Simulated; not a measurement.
Cf I, configuration [Rn] 5f10 7s1 6d1 (not the ground configuration).

Calculated with a radial shooting solver on a logarithmic mesh with Libxc functionals: Dirac Kohn-Sham, PBE, spin-unpolarised, spherical densities, point nucleus; open shells fill j = l - 1/2 first.

Energy parts (eV):
total: -900946.21
kinetic: 1150937.36
electron-nucleus: -2370118.27
Hartree: 332925.69
exchange-correlation: -14690.98

Orbitals (lengths in bohr, moments of r in powers of bohr; r(max) is where P^2 peaks; r(90%) holds 90 % of the orbital's charge):
| orbital | occ. | eigenvalue (eV) | <r> | <1/r> | r(90%) | r(max) |
|---|---|---|---|---|---|---|
| 1s1/2 | 2 | -135452.9 | 0.01237 | 139.0 | 0.0231 | 0.007182 |
| 2s1/2 | 2 | -25920.30 | 0.05106 | 35.63 | 0.0813 | 0.04389 |
| 2p1/2 | 2 | -25029.90 | 0.04099 | 35.45 | 0.0700 | 0.03074 |
| 2p3/2 | 4 | -19756.54 | 0.05209 | 24.53 | 0.0848 | 0.04050 |
| 3s1/2 | 2 | -6670.738 | 0.1334 | 12.84 | 0.197 | 0.1244 |
| 3p1/2 | 2 | -6268.590 | 0.1249 | 12.71 | 0.190 | 0.1147 |
| 3p3/2 | 4 | -5033.207 | 0.1448 | 9.808 | 0.217 | 0.1340 |
| 3d3/2 | 4 | -4418.047 | 0.1244 | 9.712 | 0.193 | 0.1025 |
| 3d5/2 | 6 | -4177.473 | 0.1301 | 9.171 | 0.201 | 0.1075 |
| 4s1/2 | 2 | -1759.323 | 0.2884 | 5.502 | 0.413 | 0.2761 |
| 4p1/2 | 2 | -1575.298 | 0.2858 | 5.380 | 0.414 | 0.2716 |
| 4p3/2 | 4 | -1243.051 | 0.3240 | 4.387 | 0.467 | 0.3081 |
| 4d3/2 | 4 | -957.0330 | 0.3182 | 4.213 | 0.471 | 0.2949 |
| 4d5/2 | 6 | -897.5114 | 0.3293 | 4.022 | 0.486 | 0.3050 |
| 4f5/2 | 6 | -520.7183 | 0.3132 | 3.778 | 0.482 | 0.2557 |
| 4f7/2 | 8 | -504.4074 | 0.3185 | 3.706 | 0.489 | 0.2600 |
| 5s1/2 | 2 | -399.6184 | 0.5895 | 2.484 | 0.831 | 0.5642 |
| 5p1/2 | 2 | -325.0025 | 0.6090 | 2.367 | 0.866 | 0.5772 |
| 5p3/2 | 4 | -240.6440 | 0.6897 | 1.990 | 0.980 | 0.6505 |
| 5d3/2 | 4 | -132.6307 | 0.7582 | 1.770 | 1.10 | 0.6916 |
| 5d5/2 | 6 | -120.1195 | 0.7861 | 1.694 | 1.14 | 0.7148 |
| 5f5/2 | 6 | -4.2628 | 1.189 | 1.146 | 1.94 | 0.8640 |
| 5f7/2 | 4 | -2.6639 | 1.248 | 1.103 | 2.06 | 0.8826 |
| 6s1/2 | 2 | -55.4020 | 1.306 | 1.031 | 1.86 | 1.189 |
| 6p1/2 | 2 | -33.6135 | 1.464 | 0.9078 | 2.12 | 1.293 |
| 6p3/2 | 4 | -20.7937 | 1.750 | 0.7378 | 2.56 | 1.511 |
| 6d3/2 | 1 | -0.9054 | 3.941 | 0.3541 | 6.86 | 2.342 |
| 6d5/2 | 0 | -0.5642 | 4.687 | 0.3032 | 8.31 | 2.627 |
| 7s1/2 | 1 | -3.9003 | 4.000 | 0.3134 | 5.97 | 3.309 |
| 7p1/2 | 0 | -1.3280 | 5.733 | 0.2179 | 8.85 | 4.521 |
| 7p3/2 | 0 | -0.8388 | 7.078 | 0.1754 | 10.9 | 5.577 |

The highest occupied level is 6d3/2 at -0.905 eV. The configuration is held as typed, so some empty levels lie below it. Summed over all electrons, <r^2> = 94.76 bohr^2, which gives a Langevin (diamagnetic) susceptibility term of -75 x 10^-6 cm^3/mol.

The run behind this took 0.28 s on one thread (processor not recorded).
